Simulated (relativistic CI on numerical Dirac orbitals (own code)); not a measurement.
# Slater and spin-orbit integrals, Fm XXVI

Computed by Dirac-Coulomb-Breit CI, orbitals from a KLI potential per configuration, model QED, unscaled Slater integrals (own radial code, finite nucleus).

Slater integrals F^k, G^k are unscaled and averaged over j, outside the closed core [Kr] 4d10 4f14; ζ comes from projecting the Hamiltonian with its Breit term on Σ l·s of the shell.

- 5s²5p⁶5d⁷: F^2(5d,5d) = 156340, F^4(5d,5d) = 108100, ζ(5d) = 57256 cm⁻¹; <r>(5d) = 0.6682, <r^2>(5d) = 0.5018 (bohr units).
- 5s²5p⁶5d⁶5f: F^2(5d,5d) = 156420, F^4(5d,5d) = 108150, ζ(5d) = 57475, F^2(5d,5f) = 145570, F^4(5d,5f) = 99335, G^1(5d,5f) = 180400, G^3(5d,5f) = 115670, G^5(5d,5f) = 84479, ζ(5f) = 8981.6 cm⁻¹; <r>(5d) = 0.6677, <r^2>(5d) = 0.5011, <r>(5f) = 0.7356, <r^2>(5f) = 0.6132 (bohr units).
- 5s²5p⁵5d⁸: ζ(5p) = 577560, F^2(5d,5d) = 156430, F^4(5d,5d) = 108160, F^2(5p,5d) = 161850, G^1(5p,5d) = 199950, G^3(5p,5d) = 127770, ζ(5d) = 57524 cm⁻¹; <r>(5p) = 0.6049, <r^2>(5p) = 0.4101, <r>(5d) = 0.6677, <r^2>(5d) = 0.501 (bohr units).

Task: Give the Racah parameters of the d shell in 5s²5p⁶5d⁷.

Result: B = F²/49 − 5F⁴/441 = 1965 cm⁻¹ and C = 35F⁴/441 = 8579 cm⁻¹.

Averages of the first 10 configurations, taken without configuration mixing, which lowers the lowest level and can move excited configurations by several eV; other configurations of the list can lie among them:

```
Configuration  Parity  States  Average energy above the lowest level (eV)
    5s²5p⁶5d⁷    even     120                                        24.7
  5s²5p⁶5d⁶5f     odd    2940                                       187.3
    5s²5p⁵5d⁸     odd     270                                       204.4
    5s²5p⁴5d⁹    even     150                                       386.5
  5s²5p⁶5d⁶6s    even     420                                       187.8
  5s²5p⁶5d⁶5g    even    3780                                       335.9
     5s5p⁶5d⁸    even      90                                       363.8
  5s²5p⁶5d⁶6p     odd    1260                                       251.9
 5s²5p⁶5d⁵6s²    even     252                                       354.7
5s²5p⁶5d⁵5f6s     odd    7056                                       351.9
```

The run behind this needed 1.7 s of wall time on one thread (processor not recorded).
